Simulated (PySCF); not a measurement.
Isomers of C5H5B. Method used: PBE0-D3(BJ)/def2-SVP geometry optimisation, gas phase in PySCF 2.14.0. Energies are electronic, without zero-point or thermal terms, for one conformer each. No frequencies were run at this level. Point groups hold within 0.08 Å.

Question: Rank from lowest to highest electronic energy at this level (kcal/mol).
A. `BC#CC#CC`
B. `C#CBC#CC`

Answer: B (0.0), A (5.4).

```
  SMILES      E (Eh)  E rel (kcal/mol)  dipole (D)  point group      A, B, C (MHz)
C#CBC#CC  -217.83740               0.0        1.96            –  16038, 1347, 1253
BC#CC#CC  -217.82884               5.4        3.18            –  93501, 1156, 1150
```

How do the relative energies change in single points at KT3/pcSseg-2 (no added dispersion term) on the same geometries?

| SMILES | PBE0-D3(BJ)/def2-SVP (kcal/mol) | KT3/pcSseg-2 (kcal/mol) | shift |
| --- | --- | --- | --- |
| C#CBC#CC | 0.0 | 0.0 | 0.0 |
| BC#CC#CC | 5.4 | 4.8 | -0.6 |

Each column counts from its own lowest isomer. The order is unchanged; the largest shift is 0.6 kcal/mol.

As an exercise, what shares would exp(−E/RT) give at 2000 K from these electronic energies alone (no entropy, no degeneracies)?

RT = 3.974 kcal/mol: C#CBC#CC 79.4 %, BC#CC#CC 20.6 %.

Wall times with 11 atoms in the input: PBE0-D3(BJ)/def2-SVP geometry optimisation (2 runs), 14 to 22 s each; KT3/pcSseg-2 NMR shielding (2 runs), 39 to 48 s each. They ran on one thread of Arm Neoverse V2 (where recorded). Each time covers all that its run computed. Some hosts were shared with other jobs.
